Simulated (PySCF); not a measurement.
Job file and geometry (Å, from GFN2-xTB) of an NMR shielding run on SMILES CC(=O)[NH][GeH3], C₂H₇GeNO, GIAO PBE0/pcSseg-1 NMR shielding, non-relativistic, gas phase in PySCF; density fitting, a coarse starting grid and PySCF grid level 2 are the driver's defaults:

```
$ OMP_NUM_THREADS=1 python probes_run.py task.json out

{"job": {"kind": "nmr", "xc": "PBE0", "basis": "pcSseg-1"}, "charge": 0, "multiplicity": 1}
C      2.020565    -0.067311     0.024325
C      0.554532    -0.112166     0.362672
O      0.117375    -0.408778     1.462261
N     -0.332165     0.185188    -0.604538
Ge    -2.062122     0.050887     0.039775
H      2.255049    -0.862249    -0.681579
H      2.273005     0.887335    -0.432320
H      2.607918    -0.208243     0.926937
H     -0.010581     0.432191    -1.527055
H     -2.305969    -1.358051     0.444899
H     -2.871741     0.416482    -1.171651
H     -2.244667     1.044028     1.130247
```

Task: Write the output of this run.

Result: 
```
coarse grid: 45384 points
cycle   1  E = -2286.5129762058  dE =  2.507e-02  |g| = 1.164e+00  |ddm| = 3.156e+00
cycle   2  E = -2286.0361315171  dE =  4.768e-01  |g| = 1.897e+00  |ddm| = 2.268e+00
cycle   3  E = -2286.6427589826  dE = -6.066e-01  |g| = 4.654e-01  |ddm| = 1.905e+00
cycle   4  E = -2286.6800283106  dE = -3.727e-02  |g| = 9.672e-02  |ddm| = 3.387e-01
cycle   5  E = -2286.6812370147  dE = -1.209e-03  |g| = 3.874e-02  |ddm| = 7.654e-02
cycle   6  E = -2286.6815329765  dE = -2.960e-04  |g| = 7.835e-03  |ddm| = 2.880e-02
cycle   7  E = -2286.6815440088  dE = -1.103e-05  |g| = 1.384e-03  |ddm| = 6.690e-03
cycle   8  E = -2286.6815443979  dE = -3.891e-07  |g| = 4.153e-04  |ddm| = 1.503e-03
final grid: 95264 points
cycle   9  E = -2286.6815258126  dE =  4.199e-09  |g| = 6.005e-04  |ddm| = 1.174e-03
cycle  10  E = -2286.6815256639  dE =  1.487e-07  |g| = 1.070e-03  |ddm| = 1.240e-03
cycle  11  E = -2286.6815258821  dE = -2.182e-07  |g| = 1.546e-04  |ddm| = 8.267e-04
cycle  12  E = -2286.6815258869  dE = -4.777e-09  |g| = 7.201e-06  |ddm| = 1.003e-04
cycle  13  E = -2286.6815258869  dE =  9.095e-13  |g| = 3.995e-06  |ddm| = 7.464e-06
converged SCF energy = -2286.6815258869

GIAO shielding tensors (ppm)
atom      isotropic    diamagn.    paramagn.     s11        s22        s33       span
  0 C      164.082     249.119     -85.036    141.710    155.577    194.960     53.250
  1 C        8.029     249.557    -241.528    -68.485     -8.220    100.794    169.279
  2 O     -109.572     403.144    -512.715   -386.664   -206.793    264.742    651.406
  3 N      149.446     331.241    -181.795     47.002    146.214    255.123    208.120
  4 Ge    1521.389    2755.506   -1234.117   1395.941   1539.457   1628.769    232.827
  5 H       29.535      29.008       0.528     25.950     28.410     34.245      8.296
  6 H       29.690      29.425       0.265     25.779     29.066     34.226      8.447
  7 H       29.696      28.246       1.450     25.523     28.099     35.464      9.942
  8 H       27.345      35.815      -8.470     21.027     28.013     32.995     11.968
  9 H       27.160      29.114      -1.954     20.385     22.415     38.680     18.295
 10 H       27.703      29.002      -1.299     21.227     22.970     38.913     17.686
 11 H       27.139      29.088      -1.950     20.370     22.383     38.663     18.294
```

Relativistic effects, spin–orbit coupling among them, are left out; they matter for Ge and for the light atoms bonded to it.

Size and cost of the density-fitted run: 144 basis functions, 29 s wall time on 1 thread of an Arm Neoverse N1, shared host; peak memory 0.67 GiB.
